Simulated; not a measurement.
Species: Dy. Configuration: [Xe] 4f10 6s2.

All-electron calculation, scalar-relativistic Kohn-Sham, r2SCAN, spin-polarised, spherical densities, finite nucleus; open shells are filled with parallel spins first (spin-orbit coupling, left out, can overturn this in heavy ions); meta-GGA in the generalised Kohn-Sham scheme; Fermi nuclear charge, rms radius 5.2218 fm. Program: a radial shooting solver on a logarithmic mesh with Libxc functionals.

Energy parts (eV):
total: -330823.79
kinetic: 356870.96
electron-nucleus: -809559.65
Hartree: 129037.77
exchange-correlation: -7172.88

Orbitals (lengths in bohr, moments of r in powers of bohr; r(max) is where P^2 peaks):
| orbital | occ. | eigenvalue (eV) | r(max) | <1/r> |
|---|---|---|---|---|
| 1s up | 1 | -53729.56 | 0.01338 | 74.55 |
| 1s down | 1 | -53729.55 | 0.01338 | 74.55 |
| 2s up | 1 | -8969.566 | 0.07600 | 17.34 |
| 2s down | 1 | -8969.567 | 0.07600 | 17.34 |
| 2p up | 3 | -7955.412 | 0.06169 | 16.09 |
| 2p down | 3 | -7955.403 | 0.06169 | 16.09 |
| 3s up | 1 | -2005.728 | 0.2152 | 6.390 |
| 3s down | 1 | -2003.695 | 0.2151 | 6.395 |
| 3p up | 3 | -1692.783 | 0.2115 | 5.983 |
| 3p down | 3 | -1690.750 | 0.2114 | 5.987 |
| 3d up | 5 | -1289.989 | 0.1732 | 5.665 |
| 3d down | 5 | -1288.420 | 0.1731 | 5.670 |
| 4s up | 1 | -402.9234 | 0.4943 | 2.683 |
| 4s down | 1 | -398.3602 | 0.4942 | 2.682 |
| 4p up | 3 | -299.4151 | 0.5161 | 2.462 |
| 4p down | 3 | -294.8573 | 0.5159 | 2.461 |
| 4d up | 5 | -157.8661 | 0.5349 | 2.171 |
| 4d down | 5 | -153.2998 | 0.5347 | 2.168 |
| 4f up | 7 | -4.7418 | 0.5390 | 1.573 |
| 4f down | 3 | -0.7813 | 0.5412 | 1.516 |
| 5s up | 1 | -51.4255 | 1.156 | 1.021 |
| 5s down | 1 | -49.3263 | 1.167 | 1.002 |
| 5p up | 3 | -27.0005 | 1.316 | 0.8534 |
| 5p down | 3 | -25.6030 | 1.333 | 0.8345 |
| 6s up | 1 | -3.9122 | 3.488 | 0.3016 |
| 6s down | 1 | -3.7553 | 3.581 | 0.2927 |

The highest occupied level is 4f down at -0.781 eV. The electron density at the nucleus is 7.773e+05 e/bohr^3 (large components only).

Run time: the calculation behind this needed 0.44 s on one thread (processor not recorded).
